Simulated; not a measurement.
A structure relaxed at PBE0-D4/def2-TZVP, charge 0, multiplicity 1:

```csv
atom,x (Å),y (Å),z (Å)
O1,1.715,1.201,0.337
Si2,0.531,0.349,-0.423
C3,-0.210,-0.984,0.697
O4,-1.449,-0.355,1.055
As5,-1.729,1.028,-0.110
H6,2.275,1.774,-0.190
H7,1.000,-0.033,-1.787
H8,0.358,-1.225,1.601
H9,-0.398,-1.921,0.156
H10,-2.094,0.164,-1.335
```

Question: Give its formula and SMILES.

Answer: CH5AsO2Si, `O[SiH]1CO[AsH]1`.

Question: Summarise the bond lengths by kind.

Answer: 1 × O–Si 1.645 Å; 1 × H–O 0.958 Å; 1 × C–Si 1.892 Å; 1 × As–Si 2.381 Å; 1 × H–Si 1.493 Å; 1 × C–O 1.435 Å; 2 × C–H 1.095 to 1.099 Å; 1 × As–O 1.830 Å; 1 × As–H 1.543 Å.

Computed with an electronic-structure code.

Wall-clock time of a run on this molecule: PBE0-D4/def2-TZVP vibrational analysis, 2.5 min. It ran on 4 threads of Arm Neoverse V2. Shared host; development build.
